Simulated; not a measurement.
InCl2(nPr) (C₃H₇Cl₂In). The state is a singlet with charge 0. Geometry r2SCAN-D4/def2-SVP.

```xyz
13

In   -1.243   -2.097   -0.242
Cl   -3.559   -2.276    0.160
Cl   -0.507   -3.791   -1.707
C     0.025   -0.538    0.558
C     0.139    0.666   -0.379
C     1.042    1.753    0.204
H     1.007   -1.004    0.742
H    -0.408   -0.257    1.532
H    -0.861    1.091   -0.577
H     0.537    0.350   -1.360
H     2.061    1.371    0.377
H     1.116    2.616   -0.477
H     0.652    2.117    1.169
```

In the def2 sets In takes a core potential; there is no spin–orbit coupling. HSE06 is defined as in plane-wave codes, on full-range PBE exchange.

(1) Estimate the orbital energies around the gap (eV) with PBE-D4/def2-TZVPD, revPBE-D4/def2-TZVP, PBE0-D4/def2-SVP, PBE0-D4/def2-TZVP, HSE06-D4/def2-TZVP.

Answers

(1) 
```json
{"orbital": "HOMO−13", "PBE-D4/def2-TZVPD": "-14.96", "revPBE-D4/def2-TZVP": "-14.92", "PBE0-D4/def2-SVP": "-16.81", "PBE0-D4/def2-TZVP": "-17.02", "HSE06-D4/def2-TZVP": "-16.60"}
{"orbital": "HOMO−12", "PBE-D4/def2-TZVPD": "-11.97", "revPBE-D4/def2-TZVP": "-11.90", "PBE0-D4/def2-SVP": "-13.56", "PBE0-D4/def2-TZVP": "-13.63", "HSE06-D4/def2-TZVP": "-13.22"}
{"orbital": "HOMO−11", "PBE-D4/def2-TZVPD": "-11.20", "revPBE-D4/def2-TZVP": "-11.10", "PBE0-D4/def2-SVP": "-12.66", "PBE0-D4/def2-TZVP": "-12.71", "HSE06-D4/def2-TZVP": "-12.29"}
{"orbital": "HOMO−10", "PBE-D4/def2-TZVPD": "-10.56", "revPBE-D4/def2-TZVP": "-10.47", "PBE0-D4/def2-SVP": "-11.98", "PBE0-D4/def2-TZVP": "-12.03", "HSE06-D4/def2-TZVP": "-11.61"}
{"orbital": "HOMO−9", "PBE-D4/def2-TZVPD": "-10.01", "revPBE-D4/def2-TZVP": "-9.95", "PBE0-D4/def2-SVP": "-11.44", "PBE0-D4/def2-TZVP": "-11.51", "HSE06-D4/def2-TZVP": "-11.10"}
{"orbital": "HOMO−8", "PBE-D4/def2-TZVPD": "-9.92", "revPBE-D4/def2-TZVP": "-9.82", "PBE0-D4/def2-SVP": "-11.28", "PBE0-D4/def2-TZVP": "-11.32", "HSE06-D4/def2-TZVP": "-10.91"}
{"orbital": "HOMO−7", "PBE-D4/def2-TZVPD": "-8.90", "revPBE-D4/def2-TZVP": "-8.84", "PBE0-D4/def2-SVP": "-10.25", "PBE0-D4/def2-TZVP": "-10.30", "HSE06-D4/def2-TZVP": "-9.89"}
{"orbital": "HOMO−6", "PBE-D4/def2-TZVPD": "-8.59", "revPBE-D4/def2-TZVP": "-8.54", "PBE0-D4/def2-SVP": "-9.91", "PBE0-D4/def2-TZVP": "-9.98", "HSE06-D4/def2-TZVP": "-9.58"}
{"orbital": "HOMO−5", "PBE-D4/def2-TZVPD": "-8.41", "revPBE-D4/def2-TZVP": "-8.30", "PBE0-D4/def2-SVP": "-9.60", "PBE0-D4/def2-TZVP": "-9.69", "HSE06-D4/def2-TZVP": "-9.29"}
{"orbital": "HOMO−4", "PBE-D4/def2-TZVPD": "-7.85", "revPBE-D4/def2-TZVP": "-7.73", "PBE0-D4/def2-SVP": "-9.06", "PBE0-D4/def2-TZVP": "-9.19", "HSE06-D4/def2-TZVP": "-8.78"}
{"orbital": "HOMO−3", "PBE-D4/def2-TZVPD": "-7.70", "revPBE-D4/def2-TZVP": "-7.58", "PBE0-D4/def2-SVP": "-8.91", "PBE0-D4/def2-TZVP": "-9.06", "HSE06-D4/def2-TZVP": "-8.65"}
{"orbital": "HOMO−2", "PBE-D4/def2-TZVPD": "-7.40", "revPBE-D4/def2-TZVP": "-7.28", "PBE0-D4/def2-SVP": "-8.55", "PBE0-D4/def2-TZVP": "-8.75", "HSE06-D4/def2-TZVP": "-8.34"}
{"orbital": "HOMO−1", "PBE-D4/def2-TZVPD": "-7.24", "revPBE-D4/def2-TZVP": "-7.13", "PBE0-D4/def2-SVP": "-8.42", "PBE0-D4/def2-TZVP": "-8.60", "HSE06-D4/def2-TZVP": "-8.19"}
{"orbital": "HOMO", "PBE-D4/def2-TZVPD": "-6.99", "revPBE-D4/def2-TZVP": "-6.89", "PBE0-D4/def2-SVP": "-8.06", "PBE0-D4/def2-TZVP": "-8.14", "HSE06-D4/def2-TZVP": "-7.75"}
{"orbital": "LUMO", "PBE-D4/def2-TZVPD": "-2.71", "revPBE-D4/def2-TZVP": "-2.50", "PBE0-D4/def2-SVP": "-1.60", "PBE0-D4/def2-TZVP": "-1.77", "HSE06-D4/def2-TZVP": "-2.14"}
{"orbital": "LUMO+1", "PBE-D4/def2-TZVPD": "-2.31", "revPBE-D4/def2-TZVP": "-2.11", "PBE0-D4/def2-SVP": "-1.42", "PBE0-D4/def2-TZVP": "-1.55", "HSE06-D4/def2-TZVP": "-1.91"}
{"orbital": "LUMO+2", "PBE-D4/def2-TZVPD": "-0.60", "revPBE-D4/def2-TZVP": "-0.07", "PBE0-D4/def2-SVP": "0.93", "PBE0-D4/def2-TZVP": "0.50", "HSE06-D4/def2-TZVP": "0.16"}
{"orbital": "LUMO+3", "PBE-D4/def2-TZVPD": "-0.32", "revPBE-D4/def2-TZVP": "0.02", "PBE0-D4/def2-SVP": "1.35", "PBE0-D4/def2-TZVP": "0.68", "HSE06-D4/def2-TZVP": "0.32"}
{"orbital": "LUMO+4", "PBE-D4/def2-TZVPD": "0.09", "revPBE-D4/def2-TZVP": "0.70", "PBE0-D4/def2-SVP": "2.32", "PBE0-D4/def2-TZVP": "1.36", "HSE06-D4/def2-TZVP": "1.03"}
{"orbital": "LUMO+5", "PBE-D4/def2-TZVPD": "0.17", "revPBE-D4/def2-TZVP": "1.25", "PBE0-D4/def2-SVP": "2.70", "PBE0-D4/def2-TZVP": "1.93", "HSE06-D4/def2-TZVP": "1.60"}
```

Run times: 5 timed runs behind this (inputs of 13 atoms) needed 3.5 to 12 s of wall time each (median 8 s), on 2 threads of AMD EPYC 7R13, plus one NVIDIA H100 GPU for one of the runs. Of these: PBE0-D4/def2-SVP single point, 3.5 s on 2 threads; revPBE-D4/def2-TZVP single point, 4.1 s on 2 threads; PBE-D4/def2-TZVPD single point, 11 s on one NVIDIA H100 GPU, with 2 threads; PBE0-D4/def2-TZVP single point, 12 s on 2 threads. Launch command of the longest: `dft run in.yaml --threads 2 --pin off --events-out ev --progress --plain --max-ram 32768MiB --backend cpu`. This isn't a like-for-like benchmark. The hosts and some GPUs were shared with other jobs. The program was a development build.
